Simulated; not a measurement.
Problem. Coulomb parameter of the 3d shell of the manganese ion Mn+ in the model configuration [Ar] 3d3.5 4s1 4p1.5, as a second difference U = [E(n + 0.5) + E(n - 0.5) - 2 E(n)] / (0.5)^2 with all orbitals relaxed. "Bare": the charge of the atom changes with n. "Screened": the 4p shell takes up the change at fixed total charge, which measures U(3d,3d) + U(4p,4p) - 2 U(3d,4p). All-electron calculation, scalar-relativistic Kohn-Sham, BLYP, spin-unpolarised, spherical densities, finite nucleus; Fermi nuclear charge, rms radius 3.7057 fm. Program: a radial shooting solver on a logarithmic mesh with Libxc functionals. Estimate both.

Solution. U(bare) = 15.639 eV, U(screened by 4p) = 5.807 eV, against the Slater integral F0(3d,3d) = 24.065 eV with frozen orbitals.

Run times: 5 timed runs behind this needed 0.15 to 0.19 s of wall time each (median 0.16 s), on one thread of Intel Xeon Platinum 8259CL. The hosts were shared with other jobs.
